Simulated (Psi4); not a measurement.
I3Sn, charge -1, quintet, at a GFN2-xTB geometry of the parent state (such geometries of metal compounds can be far from the true shape) (a higher spin typed on purpose: for a closed-shell molecule this is an excited state) (core potentials on I, Sn) (a gas-phase anion, which may not be bound at this level); M06-2X/def2-TZVP (Psi4).

Here is a job for Psi4.
```
memory 2 GB

molecule mol {
-1 5
Sn   -0.011992   -0.009554    0.940128
I    -1.993565   -1.586267   -0.337265
I    -0.374094    2.527614   -0.274801
I     2.378972   -0.932333   -0.274846
}

set {
  basis def2-tzvp
  reference uks
}

energy('m06-2x')
print_variables()
```

Task: What does Psi4 print? Leave out banner, timings and long lists.

Result: 
```
   => Loading Basis Set <=

    Name: DEF2-TZVP
    Role: ORBITAL
    Keyword: BASIS

    !!!  WARNING: ECP capability is in beta. Please check occupations closely.  !!!

         ---------------------------------------------------------
                                   SCF
               by Justin Turney, Rob Parrish, Andy Simmonett
                          and Daniel G. A. Smith
                              UKS Reference
         ---------------------------------------------------------

  ==> Geometry <==

    Molecular point group: c1
    Full point group: C1

    Geometry (in Angstrom), charge = -1, multiplicity = 5:

       Center              X                  Y                   Z               Mass
    ------------   -----------------  -----------------  -----------------  -----------------
         SN          -0.011987611580    -0.009550746556     0.939787782823   119.902201630000
         I           -1.993560611580    -1.586263746556    -0.337605217177   126.904471900000
         I           -0.374089611580     2.527617253444    -0.275141217177   126.904471900000
         I            2.378976388420    -0.932329746556    -0.275186217177   126.904471900000

  Running in c1 symmetry.

  Rotational constants: A =      0.01222  B =      0.01222  C =      0.00679 [cm^-1]
  Rotational constants: A =    366.26553  B =    366.26552  C =    203.69486 [MHz]
  Nuclear repulsion =  532.249248987003284

  Charge       = -1
  Multiplicity = 5
  Electrons    = 98
  Nalpha       = 51
  Nbeta        = 47

  ==> Algorithm <==

  SCF Algorithm Type is DF.
  DIIS enabled.
  MOM disabled.
  Fractional occupation disabled.
  Guess Type is SAD.
  Energy threshold   = 1.00e-06
  Density threshold  = 1.00e-06
  Integral threshold = 1.00e-12

  ==> Primary Basis <==

  Basis Set: DEF2-TZVP
    Blend: DEF2-TZVP
    Number of shells: 64
    Number of basis functions: 200
    Number of Cartesian functions: 236
    Spherical Harmonics?: true
    Max angular momentum: 3

  Core potential: DEF2-TZVP
    Number of shells: 16
    Number of ECP primitives: 105
    Number of ECP core electrons: 112
    Max angular momentum: 3

  ==> DFT Potential <==

   => LibXC <=

    Version 7.1.2
    S. Lehtola, C. Steigemann, M. J. T. Oliveira, and M. A. L. Marques,  SoftwareX 7, 1–5 (2018) (10.1016/j.softx.2017.11.002)

   => Composite Functional: M06-2X <=

    Hybrid M06-2X Meta-GGA XC Functional  (10.1007/s00214-007-0310-x)
    Y. Zhao and D. G. Truhlar,  Theor. Chem. Acc., 120, 215, 2008

    Deriv               =              1
    GGA                 =           TRUE
    Meta                =           TRUE

    Exchange Hybrid     =           TRUE
    MP2 Hybrid          =          FALSE

   => Exchange Functionals <=

    1.0000   XC_HYB_MGGA_X_M06_2X

   => Exact (HF) Exchange <=

    0.5400               HF

   => Correlation Functionals <=

    1.0000   XC_MGGA_C_M06_2X

   => LibXC Density Thresholds  <==

    XC_MGGA_C_M06_2X:  1.00E-12
    XC_HYB_MGGA_X_M06_2X:  1.00E-15

   => Molecular Quadrature <=

    Radial Scheme          =       TREUTLER
    Pruning Scheme         =           NONE
    Nuclear Scheme         =       TREUTLER

    Blocking Scheme        =         OCTREE
    BS radius alpha        =              1
    Pruning alpha          =              1
    Radial Points          =             75
    Spherical Points       =            302
    Total Points           =          84827
    Total Blocks           =            770
    Max Points             =            255
    Max Functions          =            176
    Weights Tolerance      =       1.00E-15

   => Loading Basis Set <=

    Name: (DEF2-TZVP AUX)
    Role: JKFIT
    Keyword: DF_BASIS_SCF

  ==> Integral Setup <==

  SCF_SUBTYPE=INCORE selected. In-core MEM_DF algorithm will be used.
  Using in-core AOs.

  ==> MemDFJK: Density-Fitted J/K Matrices <==

    J tasked:                   Yes
    K tasked:                   Yes
    wK tasked:                   No
[...]
   @DF-UKS iter  18: -1107.12754024429455   -1.34778e-05   8.36314e-06 DIIS
   @DF-UKS iter  19: -1107.12756283468298   -2.25904e-05   7.57749e-06 DIIS
   @DF-UKS iter  20: -1107.12762900418443   -6.61695e-05   7.24394e-06 DIIS
   @DF-UKS iter  21: -1107.12766566303276   -3.66588e-05   6.24612e-06 DIIS
   @DF-UKS iter  22: -1107.12768746217785   -2.17991e-05   5.87925e-06 DIIS
   @DF-UKS iter  23: -1107.12773648525967   -4.90231e-05   5.99540e-06 DIIS
   @DF-UKS iter  24: -1107.12776832398185   -3.18387e-05   5.32729e-06 DIIS
   @DF-UKS iter  25: -1107.12780790810302   -3.95841e-05   4.72776e-06 DIIS
   @DF-UKS iter  26: -1107.12786141413153   -5.35060e-05   4.06192e-06 DIIS
   @DF-UKS iter  27: -1107.12791132447796   -4.99103e-05   5.11752e-06 DIIS
   @DF-UKS iter  28: -1107.12790793826002    3.38622e-06   3.29988e-06 DIIS
   @DF-UKS iter  29: -1107.12792608080235   -1.81425e-05   3.07870e-06 DIIS
   @DF-UKS iter  30: -1107.12793318817830   -7.10738e-06   1.87329e-06 DIIS
   @DF-UKS iter  31: -1107.12793643378222   -3.24560e-06   1.34745e-06 DIIS
   @DF-UKS iter  32: -1107.12793796068331   -1.52690e-06   1.89758e-06 DIIS
   @DF-UKS iter  33: -1107.12793845499391   -4.94311e-07   1.07119e-06 DIIS
   @DF-UKS iter  34: -1107.12793863597631   -1.80982e-07   8.60273e-07 DIIS
  Energy and wave function converged.

  ==> Post-Iterations <==

   Electrons on quadrature grid:
      Nalpha   =   50.9999894041 ; deviation = -1.060e-05
      Nbeta    =   46.9999907031 ; deviation = -9.297e-06
      Ntotal   =   97.9999801072 ; deviation = -1.989e-05

   @Spin Contamination Metric:   1.866035627E-02
   @S^2 Expected:                6.000000000E+00
   @S^2 Observed:                6.018660356E+00
   @S   Expected:                2.000000000E+00
   @S   Observed:                2.000000000E+00

    Orbital Energies [Eh]
    ---------------------

    Alpha Occupied:

[...]
    Alpha Virtual:

[...]
    Beta Occupied:

[...]
    Beta Virtual:

[...]
    Final Occupation by Irrep:
              A
    DOCC [    47 ]
    SOCC [     4 ]
    NA   [    51 ]
    NB   [    47 ]

  @DF-UKS Final Energy: -1107.12793863597631

   => Energetics <=

    Nuclear Repulsion Energy =            532.2492489870032841
    One-Electron Energy =               -3008.4101028965224032
    Two-Electron Energy =                1410.0671569991454817
    DFT Exchange-Correlation Energy =     -41.0342417256027190
    Empirical Dispersion Energy =           0.0000000000000000
    VV10 Nonlocal Energy =                  0.0000000000000000
    Total Energy =                      -1107.1279386359763066

  UHF NO Occupations:
  HONO-2 :   49  A 1.0000000
  HONO-1 :   50  A 1.0000000
  HONO-0 :   51  A 1.0000000
  LUNO+0 :   52  A 0.0023544
  LUNO+1 :   53  A 0.0020472
  LUNO+2 :   54  A 0.0012628
  LUNO+3 :   55  A 0.0008658

Computation Completed

Properties will be evaluated at   0.000000,   0.000000,   0.000000 [a0]

Properties computed using the SCF density matrix

 Multipole Moments:

 ------------------------------------------------------------------------------------
     Multipole            Electronic (a.u.)      Nuclear  (a.u.)        Total (a.u.)
 ------------------------------------------------------------------------------------

 L = 1.  Multiply by 2.5417464519 to convert [e a0] to [Debye]
 Dipole X            :         -0.0498610            0.0367111           -0.0131499
 Dipole Y            :         -0.0259886            0.0292484            0.0032598
 Dipole Z            :          2.6481346           -2.8780247           -0.2298901
 Magnitude           :                                                    0.2302890

 ------------------------------------------------------------------------------------

  Variable Map:
  ----------------------------------------------------------------------------
[...]
  Array Variable Map:
  ----------------------------------------------------------------------------
[...]
[...]
```
